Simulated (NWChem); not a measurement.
|  | SMILES | formula | geometry optimised at |
|---|---|---|---|
| A | [CH3][Hf](=[S])[Cl] | CH3ClHfS | PBE-D3(BJ)/def2-SVP |
| B | [SeH][Sn]([F])([F])[F] | SnHSeF3 | PBE0/def2-SVP |
| C | C[SiH2]I | CH5ISi | PBE-D3(BJ)/def2-SVP |
| D | [C@H]1(C)N=CB1F | C3H5BFN | PBE0/def2-SVP |

Task: Rank by dipole moment, lowest first, as NWChem gives it at Hartree-Fock/def2-SVP; def2 core potentials past Kr. Flexible species stand in one conformer each, which need not be the lowest.

Result: D (1.04 D), C (2.28 D), B (4.04 D), A (7.07 D)
